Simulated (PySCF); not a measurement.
Ligand exchange on a metal centre used in film growth or etching (Zn N(CH3)2-H). All species are isolated molecules in the gas phase. One relaxed conformer stands for each flexible species; it need not be the lowest.

The HOMO–LUMO gap from two functionals at the same geometries (PBE-D3(BJ)/def2-SVP), both in PySCF: PBE-D3(BJ)/def2-TZVP and B3LYP-D3(BJ)/def2-TZVP. B3LYP has the VWN-RPA correlation part, as in Gaussian. 

| species | PBE-D3(BJ)/def2-TZVP (eV) |
|---|---|
| 0 of 2 N(CH3)2 replaced by H ([Zn(N(CH3)2)2]) | 3.40 |
| 1 of 2 N(CH3)2 replaced by H | 3.43 |
| 2 of 2 N(CH3)2 replaced by H | 5.45 |

What does B3LYP-D3(BJ)/def2-TZVP give for each?


- 0 of 2 N(CH3)2 replaced by H ([Zn(N(CH3)2)2]): 5.00
- 1 of 2 N(CH3)2 replaced by H: 4.90
- 2 of 2 N(CH3)2 replaced by H: 6.88
Over these rows, drawn at random from the members with no instability flagged (it was tested for open shells, ions and some series alone), PBE minus B3LYP-D3(BJ): mean -1.50 eV, from -1.60 eV to -1.43 eV.
